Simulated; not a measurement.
Results of a calculation; reference values are marked as such.
Task: The mean radii <r> (bohr) of the occupied orbitals of an atom or ion are listed with their occupations. Code: a radial shooting solver on a logarithmic mesh with Libxc functionals. Model: scalar-relativistic Kohn-Sham, revPBE, spin-polarised, spherical densities, point nucleus.

| orbital | occ. | <r> |
|---|---|---|
| 1s down | 1 | 0.01363 |
| 1s up | 1 | 0.01363 |
| 2s up | 1 | 0.05726 |
| 2s down | 1 | 0.05726 |
| 2p up | 3 | 0.05340 |
| 2p down | 3 | 0.05340 |
| 3s up | 1 | 0.1478 |
| 3s down | 1 | 0.1478 |
| 3p up | 3 | 0.1521 |
| 3p down | 3 | 0.1521 |
| 3d up | 5 | 0.1384 |
| 3d down | 5 | 0.1383 |
| 4s up | 1 | 0.3200 |
| 4s down | 1 | 0.3201 |
| 4p up | 3 | 0.3449 |
| 4p down | 3 | 0.3449 |
| 4d up | 5 | 0.3580 |
| 4d down | 5 | 0.3580 |
| 4f up | 7 | 0.3546 |
| 4f down | 7 | 0.3545 |
| 5s up | 1 | 0.6669 |
| 5s down | 1 | 0.6662 |
| 5p up | 3 | 0.7508 |
| 5p down | 3 | 0.7498 |
| 5d up | 5 | 0.8803 |
| 5d down | 5 | 0.8788 |
| 6s up | 1 | 1.440 |
| 6s down | 1 | 1.445 |
| 6p up | 3 | 1.723 |
| 6p down | 3 | 1.733 |
| 5f up | 2 | 1.321 |

Name the element and its charge. Open shells, if any, are filled with parallel spins first.

Result: Z = 92, uranium, charge +4: U4+ in [Rn] 5f2. The 1s radius gives Z: for a bare nucleus <r> = (2 gamma + 1)/(2Z) with gamma = sqrt(1 - (Z/c)^2), 0.01349 bohr for Z = 92, and screening makes it slightly larger (0.01363 here). The occupations add up to 88, and the charge is Z minus that.

The calculation behind this took 0.49 s of wall time on one thread (processor not recorded).
